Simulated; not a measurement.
A set of 12 reactions (substitution), with CCSD(T)/CBS values in kJ/mol:

| reaction | ΔE |
| --- | --- |
| `C#[C][Ge]([F])([F])[O]C` + `CC(O)O` → `C#COC(C)O` + `C[O][GeH]([F])[F]` | 109.4 |
| `C=C([SiH3])CC` + `[NH2][AlH][SiH2]S` → `CS[SiH2][AlH][NH2]` + `C=C(C)[SiH3]` | 12.5 |
| `[CH3][GeH2][BH][AlH2]` + `[OH][AlH][Cl]` → `C[O][AlH][Cl]` + `[AlH2][BH][GeH3]` | 89.4 |
| `CC1=C[Se]1` + `[NH2][Ga]([Cl])[Cl]` → `C[NH][Ga]([Cl])[Cl]` + `C1=C[Se]1` | 70.7 |
| `C[O][SnH2][SeH]` + `C[S][Hf]([OH])([F])[Cl]` → `C[O][Hf]([F])([Cl])[S]C` + `[OH][SnH2][SeH]` | -13.8 |
| `COB(F)[CH2][AlH2]` + HCl → `[AlH2][CH2]Cl` + `COBF` | 100.2 |
| `C[CH](C)[Mg][Cl]` + NH₃ → `CC(C)N` + `[MgH][Cl]` | 25.0 |
| `CC(C)S` + `OCS[SiH3]` → `COCS[SiH3]` + `CCS` | 41.3 |
| `NB(F)[CH2][GeH3]` + `[SiH3]S` → `[SiH3]S[CH2][GeH3]` + `NBF` | 67.7 |
| `NCCO` + `BO` → `BOCCO` + NH₃ | 10.4 |
| `C=NB(C)[SiH3]` + `O[SiH3]` → `CO[SiH3]` + `C=NB[SiH3]` | 95.6 |
| `N=C[SeH]` + `NBCl` → `N=CNBCl` + H₂Se | 7.5 |

Isolated molecules relaxed with PBE0-D4/def2-TZVP; ΔE leaves out vibrations. CBS: MP2 limit from def2 TZ/QZ plus the TZ coupled-cluster correction, frozen cores. This one scheme is used for every species. Functionals use def2-TZVPP. B3LYP here is the variant with VWN-RPA as its local correlation; programs differ in this. Elements past krypton have def2 core potentials. For Ga, Ge, Hf, Mg, Se, Sn outer-core shells are correlated without core-valence functions, which leaves a few kJ/mol of doubt a bond. Scalar relativity is left out up to krypton. Each species was taken in one conformer, which may not be the lowest.

Question: Give the mean, mean absolute and largest difference (level minus CCSD(T)/CBS, kJ/mol) for: PBE-D4, B3LYP-D4, ωB97X-V, ωB97M-V, PBE, r2SCAN, PBE0, B3LYP, HF/def2-TZVPP, CCSD/def2-TZVPP, CCSD(T)/def2-TZVPP, SCS-MP2/def2-QZVPP, MP2/CBS(def2), CCSD/CBS(def2). (Best estimate.)

Answer: The calculation gave: 
```
             level  mean  mean absolute  largest
            PBE-D4  -4.4            5.2    -27.6
          B3LYP-D4  -6.0            6.1    -20.7
           ωB97X-V  -5.4            5.7    -16.9
           ωB97M-V  -2.9            3.8    -13.1
               PBE  -4.5            5.7    -28.0
            r2SCAN  -2.6            5.2    -19.3
              PBE0  -3.1            4.9    -21.5
             B3LYP  -6.1            7.0    -21.6
     HF/def2-TZVPP  -8.0           10.0    -26.4
   CCSD/def2-TZVPP  -1.0            3.5     -7.9
CCSD(T)/def2-TZVPP  -0.9            2.6     -5.3
SCS-MP2/def2-QZVPP  -0.7            2.0     -5.0
     MP2/CBS(def2)   3.2            4.2      8.6
    CCSD/CBS(def2)  -0.2            1.1     -2.6
```

The largest T1 diagnostic in the set is 0.017, for `C=NB[SiH3]` (customary mark 0.02).

CCSD(T)/CBS is a level of theory with its own doubt, and the functionals carry their triple-zeta basis error, so these figures describe this set and don't rank the functionals.

Wall-clock times of runs on species here (2 to 15 atoms): PBE-D4/def2-TZVPP single point (47 runs), 0.25 to 10 s each on 2 to 4 threads, plus one NVIDIA H100 GPU for 3 of the runs; wB97X-V/def2-TZVPP single point (47 runs), 0.6 to 18 s each on 2 to 4 threads, plus one NVIDIA H100 GPU for 3 of the runs; MP2/def2-QZVPP single point (39 runs), 3.3 to 54 s each on 2 to 4 threads, plus one NVIDIA H100 GPU for 4 of the runs; PBE0-D4/def2-TZVP vibrational analysis (39 runs), 1.5 s to 7.6 min each on 2 to 4 threads, plus one NVIDIA H100 GPU for one of the runs. They ran on various AMD EPYC, Arm Neoverse and Intel Xeon processors (where recorded). Some hosts and some GPUs were shared with other jobs. The program was a development build.
